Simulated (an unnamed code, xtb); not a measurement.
One start relaxed at several levels (xtb for GFN2-xTB, else the unnamed code in def2-TZVP with def2 ECPs; correlated levels with the program's default frozen cores; the unnamed code runs restricted): hydrogen telluride (intended: SMILES [TeH2]), bond Te1-H3 stretched by 1.4 A.

```xyz
3

Te    -1.0427    -0.0111     0.5302
H      0.1197    -1.0769     0.9828
H      0.9231     1.0879    -1.5130
```
Charge 0, spin multiplicity 1.

Bonds are judged by distance (1.2 times the sum of covalent radii, 1.32 for bridging hydrogen, 1.5 where pieces are held stiffly; atoms across a flat four-ring of two O, N, S or halogen bridges, and doubly bridged s-block atoms, are not joined).

```
level     first stationary point  lowering from it (kcal/mol)  final structure  point group  Te–H bonds (Å)  lowest mode (cm⁻¹)  rough cost (core-s, shared machine)
--------  ----------------------  ---------------------------  ---------------  -----------  --------------  ------------------  -----------------------------------
GFN2-xTB                 minimum                          0.0       same bonds          C2v           1.641                 915                                    -
HF                       minimum                          0.0       same bonds          C2v           1.643                 982                                   20
MP2                      minimum                          0.0       same bonds          C2v           1.639                 916                                   40
CCSD(T)                  minimum                          0.0       same bonds          C2v               ?                   ?                                  200
```

### Question
Estimate the withheld CCSD(T) entries.

### Answer

- CCSD(T), Te–H bonds (Å): 1.651
- CCSD(T), lowest mode (cm⁻¹): 901

CCSD(T): Frozen orbitals beyond the core potentials: 4.
